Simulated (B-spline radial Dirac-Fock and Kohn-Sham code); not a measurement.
**Core and valence levels of Sg⁷⁴⁺**

System: Sg⁷⁴⁺, configuration 1s2 2s2 2p6 3s2 3p6 3d10 4s2 4p2 (predicted ground configuration); nuclear rms radius 5.9666 fm (A = 269).

Input file task.json (cfg lists n, l and occupation; rrms is the nuclear radius in fm):

```json
{"items": [{
  "Z": 106,
  "q": 74,
  "cfg": [[1, 0, 2], [2, 0, 2], [2, 1, 6], [3, 0, 2], [3, 1, 6], [3, 2, 10], [4, 0, 2], [4, 1, 2]],
  "A": 269,
  "rrms": 5.9666,
  "do": ["binding"]
}]}
```

Launch: `python xray_run.py task.json out`

Calculated with a B-spline atomic structure program, using Dirac-Fock ΔSCF + Breit + QED. The model has no electron correlation. Energies are counted from the vacuum level.

All terms are in eV, carry their sign (relaxation lowers the binding energy) and add up to the binding energy; ⟨r⟩ is the mean radius of the orbital in the initial state.

```csv
subshell,−ε (Koopmans),relaxation,Gaunt,retardation,self-energy,vacuum polarisation,binding energy,⟨r⟩ (bohr)
1s,171301.8,-70.45,-883.48,85.05,-627.51,197.80,170003.2,0.011
2s,38200.9,-25.30,-119.65,10.12,-115.10,36.06,37987.0,0.045
2p1/2,37202.3,-31.74,-196.02,15.32,-20.41,7.29,36976.7,0.035
2p3/2,29191.1,-23.09,-113.26,29.12,-10.86,-0.93,29072.1,0.047
3s,13671.7,-4.91,-28.60,2.86,-27.92,8.95,13622.0,0.116
3p1/2,13222.4,-6.16,-44.50,3.02,-5.87,2.04,13171.0,0.107
3p3/2,11215.8,-4.08,-25.74,6.88,-3.42,-0.30,11189.2,0.128
3d3/2,10562.8,-5.89,-20.06,2.16,1.26,-0.34,10540.0,0.109
3d5/2,10193.0,-5.09,-14.72,2.37,0.40,-0.30,10175.7,0.115
4s,6677.7,-0.56,-10.22,1.18,-9.63,3.10,6661.5,0.230
4p,6018.8,-0.50,-11.10,2.21,-1.51,0.17,6008.1,0.253
```

For the deepest level, K (1s), the Breit terms make up -0.470 % of the binding energy, QED -0.253 % and orbital relaxation -0.041 %.

Going to the tabulated ground configuration of the next ion removes an electron from N2,3 (4p), computed at 6008.1 eV. NIST lists 6460 ± 90 eV as the ionisation energy of this species (theoretical), +451.94 eV from the computed value. Where a p, d or f shell is open in either ion the computed value averages over both j values and all terms, while the table refers to the lowest levels; that difference holds spin-orbit splitting (largest in heavy or highly charged ions), term energies where several electrons share open shells, and correlation, and it can reach 10 % or more.
